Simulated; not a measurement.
The numbers below are computed, except where a source is named.
All-electron atom: Rn2+ in [Hg] 6p4 (the NIST ground configuration). Level of theory: Dirac Kohn-Sham, PBE, spin-unpolarised, spherical densities, finite nucleus; open shells fill j = l - 1/2 first; Fermi nuclear charge, rms radius 5.6915 fm (a radial shooting solver on a logarithmic mesh with Libxc functionals).

Unscreened Slater integrals over Kohn-Sham orbitals (cm^-1). Large and small components are both included.

integral          value
F0(6p3/2,6p3/2)   84946
F2(6p3/2,6p3/2)   46511
F0(6p3/2,6p1/2)   89367
G2(6p3/2,6p1/2)   47054
F0(6p3/2,6s1/2)   94101
G1(6p3/2,6s1/2)   56167
F0(6p3/2,5d5/2)  104230
F2(6p3/2,5d5/2)   33187
G1(6p3/2,5d5/2)   10786
G3(6p3/2,5d5/2)  9858.7
F0(6p1/2,6p1/2)   94896
F0(6p1/2,6s1/2)  100990
G1(6p1/2,6s1/2)   68459
F0(6p1/2,5d5/2)  114710
G3(6p1/2,5d5/2)   14848
F0(6s1/2,6s1/2)  108860
F0(6s1/2,5d5/2)  128190
G2(6s1/2,5d5/2)   25359
F0(5d5/2,5d5/2)  181510
F2(5d5/2,5d5/2)   95807
F4(5d5/2,5d5/2)   64636

Run time: the calculation behind this needed 0.19 s of wall time on one thread (processor not recorded).
